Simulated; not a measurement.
**Redistribution: CH2Cl2 + C3H7I → CH2ClI + C3H7Cl**

Species: CH2Cl2 (dichloromethane) `ClCCl`, singlet; C3H7I (2-iodopropane) `CC(C)I`, singlet; CH2ClI (chloroiodomethane) `ClCI`, singlet; C3H7Cl (2-chloropropane) `CC(C)Cl`, singlet. The partners trade Cl for I; both sit on C, so the bond types are kept.

Shapes, held fixed at every level: PBE0-D4/def2-TZVP. Programs: an electronic-structure code. The zero-point and thermal change to 298 K, harmonic and unscaled (PBE0-D4/def2-TZVP), is -0.4 kJ/mol.

| level | kind | ΔH(298 K) (kJ/mol) | less CCSD(T)/def2-TZVPP | core time (sum over the molecules) |
| --- | --- | --- | --- | --- |
| HF/def2-TZVPP | Hartree–Fock | -5.1 | -3.7 | – |
| PBE-D4/def2-TZVPP | GGA | -2.2 | -0.8 | 25 s |
| r2SCAN-D4/def2-TZVPP | meta-GGA | -2.9 | -1.5 | 52 s |
| BHLYP-D4/def2-TZVPP | global hybrid | -3.5 | -2.1 | 34 s |
| wB97M-V/def2-TZVPP | range-separated hybrid | -3.4 | -2.0 | 1.8 min |
| MP2/def2-SVP | perturbation theory | -0.9 | +0.5 | – |
| CCSD(T)/def2-TZVPP | coupled cluster or CI | -1.4 | 0.0 | 25 min |

The highest level, CCSD(T)/def2-TZVPP, gives ΔH(298 K) = -1.4 kJ/mol; the levels span -5.1 to -0.9. That is about zero within the method's error. The column of differences is taken from that level and isn't an error. No measured value is set beside it here. For atoms past krypton def2 sets carry core potentials with scalar relativity. Outer-core shells of I are correlated in most correlated rows, in sets that cover them unevenly. Core time is wall time times threads, on shared x86 and Arm servers, and rough.

Cost: 28 timed runs behind this (inputs of 5 to 11 atoms) needed 0.6 s to 6.8 min of wall time each (median 4.4 s), on 2 to 4 threads of various Arm Neoverse processors. For example: PBE-D4/def2-TZVPP single point (4 runs), 1.1 to 3.8 s each; CCSD(T)/def2-TZVPP single point (4 runs), 3.8 s to 6.8 min each. This isn't a like-for-like benchmark. The hosts were shared, and the program was a development build.
